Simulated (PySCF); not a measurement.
Isomers of C6H8FNO2.

All values: PBE0/pcSseg-1 (PySCF) at GFN2-xTB geometries, gas phase, one conformer each.

(1) Rank by the lowest Hirshfeld charge on any atom, highest value first.
A. `[CH3:1][O:2][CH2:3][CH2:4][C@@:5]1([C:6]#[N:7])[O:8][C@@H:9]1[F:10]` with C1–O2–C3–C4 81°, O2–C3–C4–C5 65°, C3–C4–C5–C6 77°
B. `[CH3:1][O:2][CH2:3][C@@:4]1([CH2:5][C:6]#[N:7])[O:8][C@@H:9]1[F:10]` with C1–O2–C3–C4 -178°, O2–C3–C4–C5 66°, C3–C4–C5–C6 61°
C. `[NH2:1][C:2](=[O:3])[C:4]1=[CH:5][C@@H:6]([F:7])[CH2:8][O:9][CH2:10]1` with H–N1–C2–O3 2° and 173°, N1–C2–C4–C5 -40°, C4–C5–C6–F7 -113°, C5–C6–C8–O9 -39°, C6–C8–O9–C10 62°, C8–O9–C10–C4 -52°

(2) Rank by HOMO–LUMO gap, lowest first.
A. `[CH3:1][O:2][CH2:3][C@@:4]1([C:5]#[N:6])[CH2:7][C@H:8]([F:9])[O:10]1` with C1–O2–C3–C4 -171°, O2–C3–C4–C5 -168°
B. `[CH3:1][O:2][CH2:3][CH2:4][C@@:5]1([C:6]#[N:7])[O:8][C@@H:9]1[F:10]` with C1–O2–C3–C4 81°, O2–C3–C4–C5 65°, C3–C4–C5–C6 77°
C. `[CH3:1][O:2][CH2:3][C@@:4]1([C:5]#[N:6])[O:7][C@H:8]1[CH2:9][F:10]` with C1–O2–C3–C4 -172°, O2–C3–C4–C5 85°, O7–C8–C9–F10 -120°
D. `[CH3:1][O:2][CH2:3][C@@:4]1([CH2:5][C:6]#[N:7])[O:8][C@@H:9]1[F:10]` with C1–O2–C3–C4 -178°, O2–C3–C4–C5 66°, C3–C4–C5–C6 61°
E. `[NH2:1][C:2](=[O:3])[C:4]1=[CH:5][C@@H:6]([F:7])[CH2:8][O:9][CH2:10]1` with H–N1–C2–O3 2° and 173°, N1–C2–C4–C5 -40°, C4–C5–C6–F7 -113°, C5–C6–C8–O9 -39°, C6–C8–O9–C10 62°, C8–O9–C10–C4 -52°

(3) Rank by dipole moment, highest first.
A. `[NH2:1][C:2](=[O:3])[C:4]1=[CH:5][C@@H:6]([F:7])[CH2:8][O:9][CH2:10]1` with H–N1–C2–O3 2° and 173°, N1–C2–C4–C5 -40°, C4–C5–C6–F7 -113°, C5–C6–C8–O9 -39°, C6–C8–O9–C10 62°, C8–O9–C10–C4 -52°
B. `[CH3:1][O:2][CH2:3][C@@:4]1([C:5]#[N:6])[O:7][C@H:8]1[CH2:9][F:10]` with C1–O2–C3–C4 -172°, O2–C3–C4–C5 85°, O7–C8–C9–F10 -120°
C. `[CH3:1][O:2][CH2:3][C@@:4]1([CH2:5][C:6]#[N:7])[O:8][C@@H:9]1[F:10]` with C1–O2–C3–C4 -178°, O2–C3–C4–C5 66°, C3–C4–C5–C6 61°
D. `[CH3:1][O:2][CH2:3][CH2:4][C@@:5]1([C:6]#[N:7])[O:8][C@@H:9]1[F:10]` with C1–O2–C3–C4 81°, O2–C3–C4–C5 65°, C3–C4–C5–C6 77°
E. `[CH3:1][O:2][CH2:3][C@@:4]1([C:5]#[N:6])[CH2:7][C@H:8]([F:9])[O:10]1` with C1–O2–C3–C4 -171°, O2–C3–C4–C5 -168°

## Answers

(1) A (-0.198 e), B (-0.225 e), C (-0.291 e).

(2) E (6.33 eV), B (7.90 eV), C (8.04 eV), A (8.17 eV), D (8.85 eV).

(3) D (5.76 D), E (5.36 D), B (4.67 D), C (4.41 D), A (2.59 D).

All values together:

```
                   SMILES  μ (D)  HOMO (eV)  LUMO (eV)  lowest IAO charge (e)  highest IAO charge (e)  lowest Hirshfeld charge (e)  highest Hirshfeld charge (e)
  COC[C@@]1(C#N)O[C@H]1CF   4.67      -8.30      -0.25             -0.391 (O)              +0.170 (H)                   -0.204 (N)                    +0.081 (C)
 COC[C@@]1(CC#N)O[C@@H]1F   4.41      -8.11       0.74             -0.397 (O)              +0.337 (C)                   -0.225 (N)                    +0.113 (C)
  NC(=O)C1=C[C@@H](F)COC1   2.59      -7.49      -1.16             -0.503 (N)              +0.437 (C)                   -0.291 (O)                    +0.172 (C)
 COCC[C@@]1(C#N)O[C@@H]1F   5.76      -8.10      -0.20             -0.395 (O)              +0.362 (C)                   -0.198 (N)                    +0.120 (C)
COC[C@@]1(C#N)C[C@H](F)O1   5.36      -8.24      -0.07             -0.393 (O)              +0.371 (C)                   -0.202 (N)                    +0.131 (C)
C[C@@]1(F)CO[C@H](C#N)CO1   4.55      -8.01       0.03             -0.441 (C)              +0.464 (C)                   -0.202 (N)                    +0.161 (C)
```

Conformers: `[CH3:1][O:2][CH2:3][C@@:4]1([C:5]#[N:6])[O:7][C@H:8]1[CH2:9][F:10]` with C1–O2–C3–C4 -172°, O2–C3–C4–C5 85°, O7–C8–C9–F10 -120°; `[CH3:1][O:2][CH2:3][C@@:4]1([CH2:5][C:6]#[N:7])[O:8][C@@H:9]1[F:10]` with C1–O2–C3–C4 -178°, O2–C3–C4–C5 66°, C3–C4–C5–C6 61°; `[NH2:1][C:2](=[O:3])[C:4]1=[CH:5][C@@H:6]([F:7])[CH2:8][O:9][CH2:10]1` with H–N1–C2–O3 2° and 173°, N1–C2–C4–C5 -40°, C4–C5–C6–F7 -113°, C5–C6–C8–O9 -39°, C6–C8–O9–C10 62°, C8–O9–C10–C4 -52°; `[CH3:1][O:2][CH2:3][CH2:4][C@@:5]1([C:6]#[N:7])[O:8][C@@H:9]1[F:10]` with C1–O2–C3–C4 81°, O2–C3–C4–C5 65°, C3–C4–C5–C6 77°; `[CH3:1][O:2][CH2:3][C@@:4]1([C:5]#[N:6])[CH2:7][C@H:8]([F:9])[O:10]1` with C1–O2–C3–C4 -171°, O2–C3–C4–C5 -168°; `[CH3:1][C@@:2]1([F:3])[CH2:4][O:5][C@H:6]([C:7]#[N:8])[CH2:9][O:10]1` with C1–C2–C4–O5 172°, C2–C4–O5–C6 -53°, C4–O5–C6–C7 179°, O5–C6–C9–O10 -59°.

Cost: 6 timed runs behind this (PBE0/pcSseg-1 NMR shielding; inputs of 18 atoms) took 28 to 46 s of wall time each (median 36 s), on one thread of Arm Neoverse V1 or Arm Neoverse V2 (where recorded). Some hosts were shared, so the times are rough.
